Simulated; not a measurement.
`C[NH][Al]([F])[F]` + `CCO` → `CC[O][Al]([F])[F]` + CH₃NH₂  (ligand exchange at the Al–N bond)

Isolated molecules relaxed with PBE0-D4/def2-TZVP; ΔE leaves out vibrations. CCSD(T)/CBS is the MP2 limit (def2-TZVPP, def2-QZVPP) plus CCSD(T) − MP2 in def2-TZVPP, frozen cores. This one scheme is used for every species. DFT in def2-TZVPP. HSE06 is defined as in plane-wave codes. One conformer a species, not always the lowest.

Question: Is it downhill or uphill in electronic energy at CCSD(T)/CBS, and by how much? (An estimate is asked.)

Answer: The calculation gave: Downhill: ΔE = -38.1 kJ/mol.

Question: What do these levels give: r2SCAN-D4, B97M-V, HSE06-D4, r2SCANh, r2SCAN0, MP2/def2-SVP, CCSD/def2-SVP, CCSD/def2-TZVPP, MP2/def2-QZVPP, HF/CBS(def2), MP2/CBS(def2), CCSD/CBS(def2)? (Estimate.)

Answer: The calculation gave: r2SCAN-D4 -38.6, B97M-V -39.6, HSE06-D4 -35.2, r2SCANh -38.3, r2SCAN0 -38.4, MP2/def2-SVP -40.7, CCSD/def2-SVP -40.4, CCSD/def2-TZVPP -38.6, MP2/def2-QZVPP -38.8, HF/CBS(def2) -44.7, MP2/CBS(def2) -38.6, CCSD/CBS(def2) -38.8 kJ/mol.

Largest T1 diagnostic among the species: 0.012.

From BLYP to BHLYP (50 % exact exchange), in def2-TZVPP and without D4, ΔE moves by −3.3 kJ/mol. Leaving LDA and LC-ωPBE aside and taking each functional with its dispersion term where it has one, the values, not all of them listed here, spread over 7.9 kJ/mol, from BHLYP-D4 to PBE-D4.

Wall-clock times of runs on species here (7 to 11 atoms): PBE-D4/def2-TZVPP single point (4 runs), 1.1 to 4 s each; r2SCAN-D4/def2-TZVPP single point (4 runs), 2.1 to 6.5 s each; MP2/def2-QZVPP single point (3 runs), 4.9 to 19 s each; PBE0-D4/def2-TZVP vibrational analysis (4 runs), 25 s to 3.8 min each. They ran on 2 to 4 threads of Arm Neoverse V2 (where recorded). Some hosts were shared, so the times are rough. The program was a development build.
